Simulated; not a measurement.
`C=C[Si](N)(F)OC` + `[NH2][GeH3]` → `C=C[NH][GeH3]` + `CO[SiH](N)F`  (substitution at a C–Si bond)

Isolated molecules relaxed with PBE0-D4/def2-TZVP; ΔE leaves out vibrations. CCSD(T)/CBS is the MP2 limit (def2-TZVPP, def2-QZVPP) plus CCSD(T) − MP2 in def2-TZVPP, frozen cores. Functionals use def2-TZVPP. For Ge outer-core shells are correlated without core-valence functions, which leaves a few kJ/mol of doubt a bond. Scalar relativity is left out up to krypton. Each species was taken in one conformer, which may not be the lowest.

```csv
level,ΔE (kcal/mol)
PBE,7.6
r2SCAN,8.9
MP2/def2-QZVPP,10.5
SCS-MP2/def2-QZVPP,10.3
```

What does CCSD(T)/CBS give? (An estimate is asked.)

The calculation gave: +11.2 kcal/mol. The listed levels differ from it by -3.6, -2.3, -0.7, -0.9 kcal/mol.

Largest T1 diagnostic among the species: 0.012.

The D4 term adds +1.2 kcal/mol with B3LYP and +0.7 kcal/mol with PBE0; it sums over pairs of atoms, weighted by their polarisabilities, and B3LYP, whose exchange is more repulsive, gets the larger term. In def2-TZVPP, CCSD(T) changes the Hartree–Fock value by +1.6 kcal/mol (the triples alone add +0.0 kcal/mol) and MP2 changes it by +1.0 kcal/mol.

B3LYP here is the variant with VWN-RPA as its local correlation; programs differ in this.

CCSD(T)/CBS has its own doubt, a few kJ/mol and more with outer-core shells, so smaller differences from it don't rank the levels.

Wall times of runs on species here (7 to 15 atoms): PBE0-D4/def2-TZVPP single point (4 runs), 1.4 to 2.6 s each on 2 to 4 threads, plus one NVIDIA H100 GPU for one of the runs; PBE0-D4/def2-TZVP vibrational analysis (3 runs), 38 s to 2.2 min each on 2 to 4 threads. They ran on AMD EPYC 7R13 or Arm Neoverse V1 (where recorded). Some hosts and some GPUs were shared, so the times are rough. The program was a development build.
